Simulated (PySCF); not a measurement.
Zn(NH2)(SMe) (CH₅NSZn), SMILES C[S][Zn][NH2].

The structure is a stationary point at ωB97X-D3(BJ)/def2-SVP. The structure was generated by enumeration; whether it is a known compound was not checked. Other conformers were not sampled.

Two levels are set side by side: PBE/def2-TZVP (PySCF) and M06-2X/def2-TZVP (PySCF). Same geometry, gas phase. Differences are taken from unrounded values.

```json
[
 {"quantity": "orbital gap (eV)", "M06-2X": "7.79"},
 {"quantity": "highest occupied level (eV)", "M06-2X": "-7.80"},
 {"quantity": "lowest empty level (eV)", "M06-2X": "-0.01"},
 {"quantity": "dipole moment (D)", "M06-2X": "2.22"},
 {"quantity": "mean polarisability (bohr³)", "M06-2X": "62.8"}
]
```

Q: What does PBE give, and how far is it from M06-2X? (Estimate from the structure and the level; the computed values follow.)

A: 
| quantity | PBE | PBE minus M06-2X |
|---|---|---|
| orbital gap (eV) | 4.11 | -3.67 |
| highest occupied level (eV) | -5.47 | 2.33 |
| lowest empty level (eV) | -1.36 | -1.34 |
| dipole moment (D) | 2.15 | -0.07 |
| mean polarisability (bohr³) | 68.3 | 5.5 |

PBE's occupied levels lie high since its potential decays too fast outside the molecule; exact exchange lowers them and widens the gap. Loosely held outer electrons make PBE densities more polarisable. Differences between two approximate levels are no errors against the true value.

Rough cost on one machine, each run with all the roots and properties that it gave: M06-2X against PBE about 3 times.
